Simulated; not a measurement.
Reactions of ClH8NSi3, SMILES `[SiH3]N[SiH2][SiH2]Cl`.

Isolated molecules relaxed with PBE0-D4/def2-TZVP; ΔE leaves out vibrations. CCSD(T)/CBS is the MP2 limit (def2-TZVPP, def2-QZVPP) plus CCSD(T) − MP2 in def2-TZVPP, frozen cores. This one scheme is used for every species. DFT in def2-TZVPP. B3LYP here is the variant with VWN-RPA as its local correlation; programs differ in this. Elements past krypton have def2 core potentials. For Se, Sn outer-core shells are correlated without core-valence functions, which leaves a few kJ/mol of doubt a bond. Scalar relativity is left out up to krypton. One conformer a species, not always the lowest.

```
                                                                       reaction  B3LYP-D4 (eV)  PBE0-D4 (eV)
                         `[SiH3]N[SiH2][SiH2]Cl` → `[SiH3]N[SiH2]Cl` + `[SiH2]`           2.20          2.42
                         `[SiH3]N[SiH2][SiH2]Cl` → `N[SiH2][SiH2]Cl` + `[SiH2]`           2.96          3.08
             `[SiH3]N[SiH2][SiH2]Cl` + H₂Se → `[SiH3]N[SiH2][SeH]` + `[SiH3]Cl`          -0.73         -0.70
                    `[SiH3]N[SiH2][SiH2]Cl` + H₂ → `[SiH3][SiH2]Cl` + `N[SiH3]`           0.35          0.29
 `[SiH3]N[SiH2][SiH2]Cl` + `[OH][SnH3]` → `Cl[SiH2][O][SnH3]` + `[SiH3]N[SiH3]`          -1.37         -1.21
                  `[SiH3]N[SiH2][SiH2]Cl` + H₂S → `[SiH3]N[SiH2]S` + `[SiH3]Cl`          -0.70         -0.67
          `[SiH3]N[SiH2][SiH2]Cl` + `C=CCO` → `C=CCO[SiH3]` + `N[SiH2][SiH2]Cl`          -0.31         -0.25
      `[SiH3]N[SiH2][SiH2]Cl` + `N[SiH3]` → `[SiH3]N[SiH2]Cl` + `[SiH3]N[SiH3]`          -0.77         -0.66
`[SiH3]N[SiH2][SiH2]Cl` + `C[SiH](O)O` → `O[SiH](O)C[SiH2]Cl` + `[SiH3]N[SiH3]`          -0.22         -0.16
                              `[SiH3]N[SiH2][SiH2]Cl` → `[SiH3][SiH2]N[SiH2]Cl`          -0.21         -0.23
```

Question: Give the CCSD(T)/CBS values in the same order. (Estimate.)

Answer: the program gave: 2.20, 3.00, -0.80, 0.34, -1.42, -0.76, -0.30, -0.81, -0.26, -0.22 eV.

Largest T1 diagnostic: 0.014, for `[SiH2]`.

Wall-clock times of runs on species here (2 to 13 atoms): PBE0-D4/def2-TZVPP single point (20 runs), 0.05 to 10 s each on 2 to 4 threads, plus one NVIDIA H100 GPU for one of the runs; PBE0-D4/def2-TZVP vibrational analysis (16 runs), 0.15 s to 6.3 min each on 2 to 4 threads. They ran on various AMD EPYC, Arm Neoverse and Intel Xeon processors (where recorded). Some hosts and some GPUs were shared, so the times are rough. The program was a development build.
